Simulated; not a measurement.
`CSBCl` + `C[SeH]` → `C[Se]BCl` + CH₃SH at 700 K and 1 bar (ligand exchange at a B–S bond).

Calculated with an electronic-structure code (gas phase, PBE0-D4/def2-TZVP geometries, no zero-point term in ΔE). CCSD(T)/CBS is the MP2 limit (def2-TZVPP, def2-QZVPP) plus CCSD(T) − MP2 in def2-TZVPP, frozen cores. This one scheme is used for every species. For Se outer-core shells are correlated without core-valence functions, which leaves a few kJ/mol of doubt a bond. Scalar relativity is left out up to krypton. Each species was taken in one conformer, which may not be the lowest.

| species | CCSD(T)/CBS energy (Eh) | H − E (kJ/mol) | S (J/(mol·K)) |
| --- | --- | --- | --- |
| `CSBCl` | -922.86962 | 199.6 | 411.0 |
| `C[SeH]` | -2441.15625 | 157.6 | 325.3 |
| `C[Se]BCl` | -2925.79549 | 198.3 | 427.7 |
| CH₃SH | -438.22835 | 160.2 | 309.0 |

H − E and S are ideal-gas, rigid-rotor, harmonic terms from PBE0-D4/def2-TZVP, for one conformer and one mirror image of each species. 1 Eh = 2625.50 kJ/mol, R = 8.31446 J/(mol·K).

Task: By hand: ΔE, ΔH, ΔS and ΔG.

Result: ΔE = (-2925.79549) + (-438.22835) − (-922.86962) − (-2441.15625) = 0.00203 Eh = 5.3 kJ/mol. Δ(H − E) = 198.3 + 160.2 − 199.6 − 157.6 = 1.3, so ΔH = 6.6 kJ/mol. ΔS = 427.7 + 309.0 − 411.0 − 325.3 = 0.4 J/(mol·K). ΔG = 6.6 − 700 × (0.4)/1000 = 6.3 kJ/mol.

Task: By hand: the equilibrium constant, and the temperature at which ΔG would vanish if ΔH and ΔS stayed fixed.

Result: log₁₀ K = −ΔG/(RT ln 10) = -0.5. ΔG = 0 at ΔH/ΔS = 16500 K, far beyond where these terms or the molecules hold.

The number of gas molecules stays the same, so ΔS is small and ΔH decides. A doubt of 5 kJ/mol in ΔE shifts log₁₀ K by 0.4 here. Other conformers and mirror images would add mixing entropy, several J/(mol·K) or more a flexible species. These are equilibria of isolated gas molecules and say nothing of rates. Largest T1 diagnostic: 0.013 (customary marks: 0.02 for closed shells, 0.045 for open ones).

Wall-clock times of runs on species here (6 to 8 atoms): PBE0-D4/def2-TZVPP single point (4 runs), 0.35 to 3.7 s each; MP2/def2-QZVPP single point (3 runs), 9.5 to 52 s each; PBE0-D4/def2-TZVP relaxation (4 runs), 2.7 to 76 s each; PBE0-D4/def2-TZVP vibrational analysis (4 runs), 7.5 s to 2 min each. They ran on 2 to 4 threads of Arm Neoverse V1 or Intel Xeon 6975P-C (where recorded). Some hosts were shared, so the times are rough. The program was a development build.
